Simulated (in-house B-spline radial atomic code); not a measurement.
Ionisation energies with and without relativity, with size and susceptibility from the Dirac run. Dirac energy differences include first-order Breit, QED and recoil terms. NIST's values go from ground level to ground level; the uncertainty of those that are theory runs from under 0.1 % in few-electron ions to several per cent in heavy many-electron ones. Computed with an all-electron radial atomic-structure program (B-spline basis): non-relativistic Hartree-Fock and Dirac-Hartree-Fock, averages of the configuration (point nuclei without relativity, finite nuclei with it).

For ions that NIST doesn't list, the configuration is carried over from the isoelectronic series.

```
 ion           configuration     configuration after  ionisation non-relativistic (eV)  ionisation Dirac Breit and QED (eV)  tabulated value (eV)  radius at density 0.001 (bohr)  diamagnetic susceptibility (10⁻⁶ cm³/mol)
Ni3+                [Ar] 3d7                [Ar] 3d6                             55.48                                55.12                 54.92                           2.618                                    -10.125
Zr3+                [Kr] 4d1       [Ar] 3d10 4s2 4p6                                 ?                                    ?                     ?                               ?                                          ?
Sm3+                [Xe] 4f5                [Xe] 4f4                             42.89                                38.48                 41.64                            3.31                                    -28.692
Ac3+  [Xe] 4f14 5d10 6s2 6p6  [Xe] 4f14 5d10 6s2 6p5                             45.05                                46.35                  44.8                           3.705                                    -41.409
Th3+                [Rn] 5f1  [Xe] 4f14 5d10 6s2 6p6                                 ?                                    ?                     ?                               ?                                          ?
Es3+               [Rn] 5f10                [Rn] 5f9                             48.06                                38.55                  38.8                           3.332                                    -38.337
Cn3+       [Rn] 5f14 6d7 7s2       [Rn] 5f14 6d6 7s2                             53.24                                47.65                     -                           3.677                                    -45.611
Ts3+  [Rn] 5f14 6d10 7s2 7p2  [Rn] 5f14 6d10 7s2 7p1                             32.54                                35.13                     -                            3.93                                    -50.163
Og3+  [Rn] 5f14 6d10 7s2 7p3  [Rn] 5f14 6d10 7s2 7p2                             34.51                                37.35                     -                           3.984                                    -51.951
```

(1) Fill in the row of Zr3+.

(2) Fill in the row of Th3+.

Results:

(1) ionisation non-relativistic (eV): 33.77; ionisation Dirac Breit and QED (eV): 33.34; tabulated value (eV): 34.41836; radius at density 0.001 (bohr): 3.242; diamagnetic susceptibility (10⁻⁶ cm³/mol): -19.218.

(2) ionisation non-relativistic (eV): 32.96; ionisation Dirac Breit and QED (eV): 26.56; tabulated value (eV): 28.648; radius at density 0.001 (bohr): 3.681; diamagnetic susceptibility (10⁻⁶ cm³/mol): -41.582.

Timing: 36 timed runs behind this took 0.04 to 2.2 s of wall time each (median 0.63 s), on one thread (processor not recorded).
